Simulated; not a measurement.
Geometry optimisation, DFT PBE, scalar-relativistic, plane waves, PAW.

The input (input.yaml):

```yaml
accuracy: low
crystal:
  lattice:
    - [6.398014, 0.0, 0.0]
    - [0.0, 6.398014, 0.0]
    - [0.0, 0.0, 6.398014]
  atoms:
    - { symbol: O, position: [0.3850402, 0.6538692, 0.7149783] }
    - { symbol: H, position: [0.5182154, 0.7250048, 0.7260055] }
    - { symbol: H, position: [0.4167236, 0.5289207, 0.6355961] }
    - { symbol: O, position: [0.4853397, 0.3431651, 0.2950778] }
    - { symbol: H, position: [0.5102707, 0.4698472, 0.3741196] }
    - { symbol: H, position: [0.5818729, 0.2430708, 0.3549106] }
    - { symbol: O, position: [0.9078987, 0.1827565, 0.8542117] }
    - { symbol: H, position: [0.9729699, 0.0819553, 0.7618952] }
    - { symbol: H, position: [0.8906932, 0.3058293, 0.7677563] }
    - { symbol: O, position: [0.4144869, 0.0761129, -0.0303535] }
    - { symbol: H, position: [0.53698, 0.0012207, 0.0176477] }
    - { symbol: H, position: [0.3222587, 0.0762372, 0.0896941] }
    - { symbol: O, position: [0.7528685, 0.6926161, 0.2138851] }
    - { symbol: H, position: [0.8306273, 0.7970483, 0.2911184] }
    - { symbol: H, position: [0.8149436, 0.6953987, 0.0758401] }
    - { symbol: O, position: [0.922358, 0.1216631, 0.4304543] }
    - { symbol: H, position: [0.998634, 0.2028985, 0.3279835] }
    - { symbol: H, position: [0.8017442, 0.0707685, 0.3544309] }
    - { symbol: O, position: [0.9592639, 0.6442529, 0.7421687] }
    - { symbol: H, position: [0.8956356, 0.7759142, 0.7813379] }
    - { symbol: H, position: [0.8507278, 0.5727948, 0.6645081] }
    - { symbol: O, position: [0.1919985, 0.6339172, 0.2466342] }
    - { symbol: H, position: [0.1787194, 0.738251, 0.1377507] }
    - { symbol: H, position: [0.2018073, 0.5031284, 0.1710327] }
    - { symbol: Cl, position: [0.3259734, 1.0428127, 0.5450624] }
    - { symbol: H, position: [0.4549607, 0.9448029, 0.427675] }
basis:
  ecutwfc: 420.0
kpoints:
  mp_grid: { grid: [1, 1, 1] }
hamiltonian:
  xc: pbe
scf:
  occupations: { method: fermi_dirac, width: 0.05 }
  lower_state_search: "off"
relax:
  f_tol: 0.3
  max_steps: 15
  adjacent_minimum: "off"
```

Launched with:

```bash
$ dft run input.yaml --threads 1 --pin off --max-ram 3072MiB --backend cpu --events-out ev --progress --plain --runs-dir out
```

Question: Where does it end, and by what steps?

Answer: It did not converge within its limit. Limits of this set-up: coarse k mesh, low accuracy level. After 14 steps the energy has fallen by 5.244 eV; H26 moved furthest, 1.75 Å.

```
step  energy less start (eV)  largest force component (eV/Å)  accepted
   0                  0.0000                           0.824       yes
   1                 -0.7522                           1.967       yes
   2                 -1.4382                           2.819       yes
   3                 -2.1850                           2.190       yes
   4                 -2.7508                           2.620       yes
   5                 -3.3208                           1.477       yes
   6                 -3.6798                           0.717       yes
   7                 -3.9418                           0.727       yes
   8                 -4.1827                           0.682       yes
   9                 -4.4363                           1.004       yes
  10                 -4.6258                           1.069       yes
  11                 -4.7980                           1.072       yes
  12                 -4.9571                           0.846       yes
  13                 -5.1212                           0.979       yes
  14                 -5.2441                           0.906       yes
```

```xyz
26
Lattice="6.3980 0.0000 0.0000 0.0000 6.3980 0.0000 0.0000 0.0000 6.3980" Properties=species:S:1:pos:R:3
O 3.076 3.453 4.704
H 2.564 4.278 4.507
H 3.018 2.950 3.853
O 3.207 2.577 2.066
H 3.835 3.280 1.739
H 3.830 1.798 2.213
O 6.306 1.615 6.269
H 7.109 1.212 5.868
H 6.164 2.437 5.731
O 2.515 0.344 0.209
H 3.418 0.335 -0.201
H 2.564 1.122 0.812
O 4.884 4.575 1.173
H 5.820 4.367 1.387
H 4.941 4.545 0.186
O 5.092 0.751 2.254
H 5.675 1.115 1.541
H 4.853 -0.144 1.905
O 5.644 4.096 5.002
H 6.089 4.783 4.466
H 4.724 3.949 4.653
O 1.281 4.385 1.377
H 1.743 4.998 0.753
H 1.864 3.587 1.481
Cl 1.533 5.985 3.696
H 1.406 5.175 2.551
```

The run took 27 s on 1 thread of Arm Neoverse V1, on a shared host, peak memory 0.33 GiB.
